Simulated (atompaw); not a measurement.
**PBE PAW (atompaw) dataset for Ni (Z = 28), scalar-relativistic all-electron reference.**

* Element: Ni (Z = 28)
* Generator: atompaw 4.2.0.5
* Type: PAW
* Functional: PBE
* Relativity: scalar-relativistic
* Frozen core: [Ar]
* Valence charge: 10
* Reference configuration: 3d8 4s1 4p0 (charge +1)
* Partial waves: 4s (bound): rc 3.00 bohr; 4s channel at 0.15 Ry: rc 2.40 bohr; 4p (bound, empty): rc 3.00 bohr; 4p channel at -0.25 Ry: rc 3.00 bohr; 3d (bound): rc 1.50 bohr; 3d channel at -1 Ry: rc 1.50 bohr
* Local potential: bessel scheme, radius 2.45 bohr
* Core correction: smooth core density matched at 2.75 bohr
* Augmentation charge: sinc compensation charge, radius 2.45 bohr; PAW radius 3.00 bohr; waves and projectors: custom polynom2 7 10 vanderbiltortho

All-electron outer shells of the reference configuration (PBE, scalar-relativistic, ld1.x):

```
shell  level (eV)  outermost node (bohr)  outermost maximum (bohr)
   3p      -80.51                   0.27                      0.65
   3d      -17.92                      –                      0.63
   4s      -13.18                   0.92                      2.13
   4p       -7.58                   0.99                      2.70
```

Results:

| Property | Result |
| --- | --- |
| Cutoffs needed | 180 Ry and over 300 Ry (the cutoffs (Ry, on a coarse ladder) from which the occupation-weighted sum of valence levels, in a spherical-Bessel basis at the reference potential, stays within 10 and 1 mRy of its value at 400 Ry) |
| Ghost test | no extra level below or beside the all-electron valence levels (s, p, d, f tested) (spherical-Bessel basis up to 400 Ry, 20 bohr box) |
| Lowest eigenvalue of the overlap operator | 0.43 (s channel) |
| Overlap eigenvalues printed by atompaw (projector basis) | 0.0732, 0.574, 2.94, 19.4, 461, 2.86e+03 |
| Share of each valence orbital outside the PAW sphere | 4s 27 %, 4p 53 %, 3d 1 % |

Generation and tests took about 2.5 s on one core of a shared server CPU.
